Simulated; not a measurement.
**Nudged elastic band run: BClFH3O**

input.yaml

```yaml
crystal:
  periodic: [false, false, false]
  atoms:
    - { symbol: B, position_ang: [0.046958, 0.060025, 0.22625] }
    - { symbol: H, position_ang: [0.402607, 0.829294, 1.08916] }
    - { symbol: Cl, position_ang: [1.201332, -0.130109, -1.219061] }
    - { symbol: F, position_ang: [-1.279245, 0.029215, -0.105504] }
    - { symbol: O, position_ang: [0.236784, -1.528238, 0.963115] }
    - { symbol: H, position_ang: [0.793732, -1.988015, 0.288603] }
    - { symbol: H, position_ang: [-0.657066, -1.933172, 0.888235] }
basis:
  gaussian: { orbitals: def2-SVP }
hamiltonian:
  xc: blyp
  dispersion: d4
neb:
  order_check: false
  images: 5
  f_tol: 0.05
  max_iterations: 60
  initial_path: linear
  final_atoms:
    - { symbol: B, position_ang: [0.13056421, -0.71167382, -0.61703265] }
    - { symbol: H, position_ang: [-0.10875293, 0.50140487, 2.26601048] }
    - { symbol: Cl, position_ang: [1.35649845, 0.41768112, -1.21531707] }
    - { symbol: F, position_ang: [-1.16463227, -0.38499411, -0.73165454] }
    - { symbol: O, position_ang: [0.51922705, -1.88300869, -0.0554976] }
    - { symbol: H, position_ang: [-0.24318355, -2.42770801, 0.22278766] }
    - { symbol: H, position_ang: [0.25538104, -0.17270135, 2.26150171] }
```

Launched with:

```bash
$ dft run input.yaml --threads 1 --pin off --max-ram 2048MiB --backend cpu --events-out ev --progress --plain --runs-dir out
```

Output, in part (warnings, iteration lines, the closing report on the highest movable image, with atoms numbered from 0):

```
NEB end point (image 0): max|allowed force component| = 1.844e-2 eV/Å (the criterion of neb.relax_end_points is 1.000e-2)
NEB end point (image 6): max|allowed force component| = 2.859e-2 eV/Å (the criterion of neb.relax_end_points is 1.000e-2)
NEB iter   1: max|band force component| = 1.133e2 eV/Å  barrier→ = 18.3347 eV  barrier← = 19.1822 eV  Δτ_max = 0.2000 Å  (187 SCF iters)
NEB iter   2: max|band force component| = 1.035e1 eV/Å  barrier→ = 3.3458 eV  barrier← = 4.1933 eV  Δτ_max = 0.2000 Å  (164 SCF iters)
NEB iter   3: max|band force component| = 6.920e0 eV/Å  barrier→ = 2.1534 eV  barrier← = 3.0008 eV  Δτ_max = 0.2000 Å  (149 SCF iters)
NEB iter   4: max|band force component| = 2.831e0 eV/Å  barrier→ = 1.4412 eV  barrier← = 2.2887 eV  Δτ_max = 0.1923 Å  (156 SCF iters)
NEB iter   5: max|band force component| = 2.312e0 eV/Å  barrier→ = 1.4813 eV  barrier← = 2.3287 eV  Δτ_max = 0.1004 Å  (144 SCF iters)
NEB iter   6: max|band force component| = 1.663e0 eV/Å  barrier→ = 1.4047 eV  barrier← = 2.2522 eV  Δτ_max = 0.1004 Å  (145 SCF iters)
NEB iter   7: max|band force component| = 6.981e-1 eV/Å  barrier→ = 1.2113 eV  barrier← = 2.0588 eV  Δτ_max = 0.1993 Å  (139 SCF iters)
NEB iter   8: max|band force component| = 1.415e0 eV/Å  barrier→ = 0.9754 eV  barrier← = 1.8229 eV  Δτ_max = 0.0997 Å  (145 SCF iters)
NEB iter   9: max|band force component| = 1.334e0 eV/Å  barrier→ = 0.7396 eV  barrier← = 1.5871 eV  Δτ_max = 0.1039 Å  (138 SCF iters)
NEB iter  10: max|band force component| = 1.065e0 eV/Å  barrier→ = 0.4606 eV  barrier← = 1.3080 eV  Δτ_max = 0.0996 Å  (138 SCF iters)
NEB iter  11: max|band force component| = 7.453e-1 eV/Å  barrier→ = 0.5326 eV  barrier← = 1.3801 eV  Δτ_max = 0.0413 Å  (132 SCF iters)
NEB iter  12: max|band force component| = 2.103e0 eV/Å  barrier→ = 0.5038 eV  barrier← = 1.3513 eV  CI = image 4  Δτ_max = 0.1004 Å  (135 SCF iters)
NEB iter  13: max|band force component| = 1.467e0 eV/Å  barrier→ = 0.7395 eV  barrier← = 1.5870 eV  CI = image 4  Δτ_max = 0.1999 Å  (129 SCF iters)
NEB iter  14: max|band force component| = 1.699e0 eV/Å  barrier→ = 1.2011 eV  barrier← = 2.0485 eV  CI = image 4  Δτ_max = 0.0784 Å  (143 SCF iters)
NEB iter  15: max|band force component| = 7.954e-1 eV/Å  barrier→ = 1.0306 eV  barrier← = 1.8780 eV  CI = image 4  Δτ_max = 0.0534 Å  (138 SCF iters)
NEB iter  16: max|band force component| = 4.535e-1 eV/Å  barrier→ = 1.0533 eV  barrier← = 1.9008 eV  CI = image 4  Δτ_max = 0.0379 Å  (132 SCF iters)
NEB iter  17: max|band force component| = 2.527e-1 eV/Å  barrier→ = 1.0623 eV  barrier← = 1.9097 eV  CI = image 4  Δτ_max = 0.0117 Å  (139 SCF iters)
NEB iter  18: max|band force component| = 1.664e-1 eV/Å  barrier→ = 1.0607 eV  barrier← = 1.9081 eV  CI = image 4  Δτ_max = 0.0077 Å  (124 SCF iters)
NEB iter  19: max|band force component| = 1.719e-1 eV/Å  barrier→ = 1.0594 eV  barrier← = 1.9069 eV  CI = image 4  Δτ_max = 0.0038 Å  (123 SCF iters)
NEB iter  20: max|band force component| = 1.486e-1 eV/Å  barrier→ = 1.0588 eV  barrier← = 1.9063 eV  CI = image 4  Δτ_max = 0.0077 Å  (114 SCF iters)
NEB iter  21: max|band force component| = 8.634e-2 eV/Å  barrier→ = 1.0577 eV  barrier← = 1.9052 eV  CI = image 4  Δτ_max = 0.0061 Å  (108 SCF iters)
NEB iter  22: max|band force component| = 2.040e-2 eV/Å  barrier→ = 1.0573 eV  barrier← = 1.9048 eV  CI = image 4  Δτ_max = 0.0000 Å  (244 SCF iters)
Total energy: -18004.25006073 eV, -661.6439860130 hartree
Atom 0 at     0.062335    -0.297033    -0.009623 Å, force    -0.005649    -0.001483     0.014533 eV/Å
Atom 1 at    -0.010624     0.214372     1.293037 Å, force    -0.001003    -0.001309    -0.008733 eV/Å
Atom 2 at     1.329207     0.609263    -0.909687 Å, force     0.007356     0.003625    -0.006131 eV/Å
Atom 3 at    -1.190000    -0.354068    -0.529613 Å, force    -0.003973     0.004480    -0.004362 eV/Å
Atom 4 at     0.534778    -1.700471     0.505846 Å, force    -0.000058    -0.020811    -0.023494 eV/Å
Atom 5 at    -0.224631    -2.317698     0.417219 Å, force     0.010261     0.005844     0.007230 eV/Å
Atom 6 at     0.244038    -0.815365     1.363619 Å, force    -0.006933     0.009653     0.020958 eV/Å
Dipole moment:    -0.200625    -0.403756     0.397993 e Å
```

The forces met the threshold. Neighbouring images differ by up to 1.7 eV, so the band resolves the path poorly. Another band between the same ends (5 images) ends at a top of the same energy, where a vibrational analysis finds 1 clearly imaginary mode. The orbitals stay closed-shell, which can raise the energy where a bond breaks towards radicals; this wasn't checked here.

Final band (atoms are numbered from 1 in the order of the input):

| image | path coordinate (Å) | energy (kcal/mol) | B1–H2 (Å) | O5–H7 (Å) | H2–H7 (Å) |
| --- | --- | --- | --- | --- | --- |
| 0 | 0.00 | 0.0 | 1.21 | 0.98 | 2.97 |
| 1 | 0.76 | 1.0 | 1.21 | 0.98 | 2.70 |
| 2 | 1.52 | 2.1 | 1.22 | 0.98 | 2.40 |
| 3 | 2.27 | 4.0 | 1.23 | 0.98 | 1.95 |
| 4 | 3.03 | 24.4 | 1.40 | 1.27 | 1.06 |
| 5 | 3.99 | -15.0 | 2.29 | 2.18 | 0.77 |
| 6 | 4.94 | -19.5 | 3.14 | 2.89 | 0.77 |

The run took 3.7 min on 1 thread of Arm Neoverse V1 (shared host), peak memory 0.14 GiB.
